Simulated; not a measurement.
A set of 12 reactions (group exchange), with CCSD(T)/CBS values in kJ/mol:

```
                                                                                   reaction      ΔE
                          `C[Se][InH][Cl]` + `CO[SiH2]F` → `CO[SiH](F)[Se]C` + `[Cl][InH2]`    54.2
                                                `FCOB[SiH3]` + `C=O` → `O=CB[SiH3]` + `OCF`   126.3
                                    `F[Si](F)(F)[AlH2]` + `BC` → `CB[Si](F)(F)F` + `[AlH3]`    11.7
                                    `C[Si](F)(S)Cl` + `C=CCCF` → `F[Si](F)(S)Cl` + `C=CCCC`  -170.1
                   `[CH3][AlH][O][SiH3]` + `CC(Cl)Cl` → `[SiH3]CC(Cl)Cl` + `[CH3][AlH][OH]`   117.5
`B[N]([SiH3])[Al]([F])[GaH2]` + `[SiH3][SiH3]` → `[F][Al]([GaH2])[SiH2][SiH3]` + `BN[SiH3]`    75.5
                              `C[Si](F)(S)Cl` + `C=C(O)C#N` → `C[Si](F)(Cl)C#N` + `C=C(O)S`    51.9
                                    `CBN[SiH3]` + `C/C(F)=C\O` → `CB/C(F)=C\O` + `CN[SiH3]`   156.3
                     `[SiH3]/N=C\S` + `F[SiH2][SiH2]Cl` → `F[SiH]([SiH3])[SiH2]Cl` + `N=CS`    36.9
                                      `FC[SiH]1CC1` + `BCC(C)C` → `BC[SiH]1CC1` + `CC(C)CF`   -62.4
                       `CB(N)[TeH]` + `[AlH2][CH2][SiH3]` → `[SiH3][CH2][AlH][TeH]` + `CBN`   -82.2
                           `CN[SiH]([SiH3])Cl` + `BC(C)F` → `BC(C)(F)[SiH3]` + `CN[SiH2]Cl`     6.2
```

Gas-phase electronic energies from the program, PBE0-D4/def2-TZVP geometries. CBS: MP2 limit from def2 TZ/QZ plus the TZ coupled-cluster correction, frozen cores. This one scheme is used for every species. Double bonds are as drawn, so ΔE can hold a change between cis and trans. DFT in def2-TZVPP. B3LYP here is the variant with VWN-RPA as its local correlation; programs differ in this. Elements past krypton have def2 core potentials. For Ga, In, Se, Te outer-core shells are correlated without core-valence functions, which leaves a few kJ/mol of doubt a bond. Scalar relativity is left out up to krypton. One conformer a species, not always the lowest.

Give the mean, mean absolute and largest difference (level minus CCSD(T)/CBS, kJ/mol) for: PBE-D4, r2SCAN-D4, B3LYP-D4, ωB97M-V, B2PLYP, PBE0, B3LYP, HF/def2-TZVPP, MP2/def2-TZVPP, CCSD/def2-TZVPP, HF/def2-QZVPP, HF/CBS(def2), MP2/CBS(def2), CCSD/CBS(def2). (Estimate.)

The calculation gave: 
```json
{"level": "PBE-D4", "mean": "-5.6", "mean absolute": "10.7", "largest": "-21.1"}
{"level": "r2SCAN-D4", "mean": "-2.8", "mean absolute": "5.5", "largest": "-12.7"}
{"level": "B3LYP-D4", "mean": "1.0", "mean absolute": "3.5", "largest": "10.9"}
{"level": "ωB97M-V", "mean": "-1.0", "mean absolute": "3.3", "largest": "-9.3"}
{"level": "B2PLYP", "mean": "1.5", "mean absolute": "2.9", "largest": "7.1"}
{"level": "PBE0", "mean": "-2.9", "mean absolute": "7.4", "largest": "-15.7"}
{"level": "B3LYP", "mean": "1.6", "mean absolute": "4.8", "largest": "-11.3"}
{"level": "HF/def2-TZVPP", "mean": "9.4", "mean absolute": "11.7", "largest": "32.6"}
{"level": "MP2/def2-TZVPP", "mean": "0.7", "mean absolute": "3.8", "largest": "9.7"}
{"level": "CCSD/def2-TZVPP", "mean": "1.4", "mean absolute": "2.5", "largest": "6.9"}
{"level": "HF/def2-QZVPP", "mean": "9.6", "mean absolute": "12.0", "largest": "34.8"}
{"level": "HF/CBS(def2)", "mean": "9.7", "mean absolute": "12.1", "largest": "35.0"}
{"level": "MP2/CBS(def2)", "mean": "0.7", "mean absolute": "3.6", "largest": "9.9"}
{"level": "CCSD/CBS(def2)", "mean": "1.4", "mean absolute": "1.8", "largest": "4.8"}
```

The largest T1 diagnostic in the set is 0.021, for `O=CB[SiH3]` (customary mark 0.02).

CCSD(T)/CBS is a level of theory with its own doubt, and the functionals carry their triple-zeta basis error, so these figures describe this set and don't rank the functionals.

Wall-clock times of runs on species here (4 to 16 atoms): PBE-D4/def2-TZVPP single point (47 runs), 0.4 to 17 s each on 2 to 4 threads, plus one NVIDIA H100 GPU for 3 of the runs; B3LYP-D4/def2-TZVPP single point (47 runs), 0.5 to 16 s each on 2 to 4 threads, plus one NVIDIA H100 GPU for 3 of the runs; CCSD(T)/def2-QZVPP single point (6 runs), 4.9 to 22 s each on 2 to 4 threads, plus one NVIDIA H100 GPU for 3 of the runs; wB97M-V/def2-TZVPP single point (47 runs), 1.2 to 35 s each on 2 to 4 threads, plus one NVIDIA H100 GPU for 3 of the runs; PBE0-D4/def2-TZVP relaxation (47 runs), 1.1 s to 2.2 min each on 2 to 4 threads, plus one NVIDIA H100 GPU for 5 of the runs; PBE0-D4/def2-TZVP vibrational analysis (36 runs), 4 s to 6.6 min each on 2 to 4 threads, plus one NVIDIA H100 GPU for 3 of the runs. They ran on various AMD EPYC, Arm Neoverse and Intel Xeon processors (where recorded). Some hosts and some GPUs were shared, so the times are rough. The program was a development build.
